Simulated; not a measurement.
Several starts with the same atoms were relaxed. Ga(Me)2(NH2), drawn as [CH3][Ga]([CH3])[NH2]. Multiplicity 1 throughout.

Atoms are numbered as in this geometry, which each start damages in one way:

```xyz
12

Ga     0.0965    -0.0305     0.0778
C     -1.4036    -1.3956    -0.0752
H     -1.0297    -2.3384    -0.4820
H     -2.2028    -1.0363    -0.7270
H     -1.8288    -1.6039     0.9091
C      0.2433     1.7632    -0.8691
H      0.8890     1.6843    -1.7469
H      0.6722     2.5164    -0.2041
H     -0.7362     2.1127    -1.2050
N      1.4478    -0.4472     1.2355
H      2.2789     0.1123     1.3832
H      1.5735    -1.3373     1.7037
```
Charge 0, spin multiplicity 1.

A. positions of Ga1 and N10 exchanged
B. all coordinates scaled by 1.25
C. bond Ga1-N10 stretched by 0.9 A
D. positions of Ga1 and C2 exchanged
E. all coordinates scaled by 0.88

Problem. Which candidates end with the intended bonds (PBE/def2-TZVP, restricted as run)?

Solution. B, C, E. The others end as: A → C[N](C)[GaH2]; D → lost Ga–C, Ga–N, C–H, C–H …; formed Ga–H, Ga–H, Ga–H, C–C … (bonds: 1 C–C, 1 C–Ga, 3 C–H, 1 C–N, 3 Ga–H, 2 H–N).

```
   first stationary point  ΔE (kcal/mol)
-  ----------------------  -------------
A                 minimum           28.9
B                 minimum            0.0
C                 minimum            0.0
D                 minimum           52.7
E                 minimum            0.0
```

ΔE is the electronic energy of the final structure above the lowest one found. Bonds are judged by distance (1.2 times the sum of covalent radii, 1.32 for bridging hydrogen, 1.5 where pieces are held stiffly; atoms across a flat four-ring of two O, N, S or halogen bridges, and doubly bridged s-block atoms, are not joined). A few starts can't show that the lowest structure is among them.
